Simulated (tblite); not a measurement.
Input of a run (GFN2-xTB geometry optimisation, gas phase (tblite 0.8.0)), started from a force field or distance geometry:
```
{"job": {"kind": "relax", "xc": "GFN2-xTB", "basis": "xTB"}, "charge": 0, "multiplicity": 2}
O      2.694000     0.602900    -0.601100
C      2.017000    -0.190900     0.323500
C      0.537000    -0.066400     0.183300
C     -0.143200    -0.922600    -0.693200
C     -1.528000    -0.841800    -0.847500
C     -2.221800     0.128700    -0.148300
S     -4.009600     0.258600    -0.361900
C     -1.551000     1.008600     0.727500
C     -0.167800     0.910700     0.894600
H      3.252900     0.029600    -1.161600
H      2.305600    -1.267100     0.246300
H      2.299700     0.186600     1.331600
H      0.380600    -1.690200    -1.234200
H     -2.050600    -1.505700    -1.523000
H     -2.134800     1.770000     1.273000
H      0.312400     1.598000     1.579500
```

Output (eV, eV/Å):
```
step      E/eV     max force
  0    -702.18262    1.565
  1    -702.28885    1.057
  2    -702.32468    0.387
  3    -702.33702    0.283
  4    -702.34115    0.158
  5    -702.34338    0.085
  6    -702.34417    0.067
  7    -702.34494    0.082
  8    -702.34563    0.067
  9    -702.34631    0.068
 10    -702.34694    0.072
 11    -702.34771    0.083
 12    -702.34888    0.126
 13    -702.35084    0.151
 14    -702.35405    0.208
 15    -702.35872    0.405
 16    -702.36630    0.371
 17    -702.37660    0.272
 18    -702.32756    2.070
 19    -702.38683    0.373
 20    -702.39213    0.205
 21    -702.37487    1.496
 22    -702.40178    0.130
 23    -702.40554    0.139
 24    -702.41051    0.533
 25    -702.41406    0.204
 26    -702.41743    0.135
 27    -702.42214    0.167
 28    -702.42609    0.168
 29    -702.42967    0.182
 30    -702.43372    0.182
 31    -702.43643    0.148
 32    -702.43827    0.131
 33    -702.43994    0.121
 34    -702.44169    0.126
 35    -702.44300    0.072
 36    -702.44368    0.128
 37    -702.44421    0.074
 38    -702.44473    0.063
 39    -702.44588    0.062
 40    -702.44625    0.054
 41    -702.44663    0.043
 42    -702.44682    0.044
 43    -702.44707    0.041
 44    -702.44727    0.061
 45    -702.44748    0.063
 46    -702.44768    0.047
 47    -702.44789    0.035
 48    -702.44806    0.025
 49    -702.44822    0.036
 50    -702.44840    0.041
 51    -702.44859    0.034
 52    -702.44875    0.029
 53    -702.44888    0.024
 54    -702.44900    0.027
 55    -702.44911    0.027
 56    -702.44920    0.025
 57    -702.44928    0.023
 58    -702.44938    0.022
 59    -702.44951    0.028
 60    -702.44964    0.021
 61    -702.44972    0.016
 62    -702.44976    0.014
 63    -702.44979    0.013
 64    -702.44983    0.014
 65    -702.44987    0.012
 66    -702.44990    0.013
 67    -702.44993    0.013
 68    -702.44994    0.010
```

Q: Summarise the run.

A: The energy falls by 0.267 eV over 68 L-BFGS steps, the largest force on an atom goes from 1.56 to 0.010 eV/Å, and the atoms move by 0.227 Å rms after alignment. The bond that changes most is C6–S7 (ends: carbon bonded to 2 C and S; sulfur bonded to C), which shortens by 0.086 Å. Bonds longer at the end by more than 0.005 Å: 4 of 16; shorter: 10. Among the angles that change most is C3–C9–H16, from 122.8° to 119.4°. Among the dihedrals that turn most is H10–O1–C2–C3, from -120° to -57°. The energy rose by more than 1e-5 eV at steps 18 and 21. The first step brought 40 % of the lowering.

Q: What are the final bond lengths?

A: O1–C2 1.413 Å, C2–C3 1.507 Å, C3–C4 1.394 Å, C4–C5 1.377 Å, C5–C6 1.401 Å, C6–S7 1.719 Å, C6–C8 1.401 Å, C8–C9 1.377 Å, C3–C9 1.393 Å, O1–H10 0.964 Å, C2–H11 1.100 Å, C2–H12 1.092 Å, C4–H13 1.081 Å, C5–H14 1.079 Å, C8–H15 1.079 Å, C9–H16 1.080 Å. Numbering counts from 1 in the input's order; the species is `OCc1ccc([S])cc1` [radical].

Its lowest GFN2-xTB frequency is 15i cm⁻¹, too small to tell a flat minimum from a shallow saddle. 2 starts were optimised and ended at 0.00 and 1.35 kcal/mol (GFN2-xTB); the lowest of these is shown.

One conformer stands for the species.

These are computed values.

Wall-clock times with 16 atoms in the input: GFN2-xTB geometry optimisation, 0.41 s; GFN2-xTB harmonic vibrations run, 0.52 s. They ran on one thread of Arm Neoverse V2. Each time covers all that its run computed. The hosts were shared with other jobs.
